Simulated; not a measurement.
Stretching the Si3–H4 bond in H4MgSi (SMILES [MgH][SiH3]) (multiplicity 1 held, fragments rigid). Energies count from the point at 1.491 Å.
Geometry at that point (charge 0, multiplicity 1):
```
atom    x (Å)    y (Å)    z (Å)
----  -------  -------  -------
Mg    -1.2739  -0.6992  -0.1785
H     -2.7546  -1.5120  -0.3860
Si     0.9718   0.5334   0.1362
H      1.6131   0.2497   1.4524
H      0.8377   2.0169   0.0636
H      1.9863   0.1688  -0.8943
```

Restricted levels (R-, RO-) in cc, def2 and unpolarised 6-31G sets keep to the state of the molecule at rest. Unrestricted levels (U-) break spin symmetry where that is lower. Active spaces are followed from a long bond inwards. Curves can end on different states.

Cores are frozen in the correlated methods.

The values were computed with an electronic-structure code (Gaussian orbitals).

| level | energy at R = 4.772 Å (kcal/mol) |
|---|---|
| R-HF/def2-SVP | 159.67 |
| U-MP2/def2-SVP | 81.89 |
| R-CCSD/def2-SVP | 93.17 |
| U-CCSD/def2-SVP | 84.12 |
| R-CCSDT/def2-SVP | 84.66 |
| R-CCSDT(Q)/def2-SVP | 83.74 |
| CASSCF(2,2)/def2-SVP | (withheld) |
| SC-NEVPT2 on CASSCF(2,2)/def2-SVP | 81.11 |
| FIC-MRCISD+Q on CASSCF(2,2)/def2-SVP | 84.34 |

At this distance R-CCSD (93.17 kcal/mol, against 84.12 for U-CCSD) ends too high, and R-HF far more so, because one closed-shell determinant cannot describe the broken bond: this is a failure of those methods, not the bond's true energy.

Q: What belongs in the gaps?

A: 
- CASSCF(2,2)/def2-SVP, energy at R = 4.772 Å (kcal/mol): 78.26

Doubts at one or more of the structures used: a restricted determinant that unrestricted orbitals would lower (R-HF/def2-SVP, R-CCSD/def2-SVP, R-CCSDT/def2-SVP, R-CCSDT(Q)/def2-SVP); a spin-contaminated determinant (U-MP2/def2-SVP, U-CCSD/def2-SVP); other coupled-cluster roots lie near (R-CCSD/def2-SVP, R-CCSDT/def2-SVP, R-CCSDT(Q)/def2-SVP); T1 above 0.05 (R-CCSD/def2-SVP, R-CCSDT/def2-SVP, R-CCSDT(Q)/def2-SVP).

The program is an electronic-structure code.
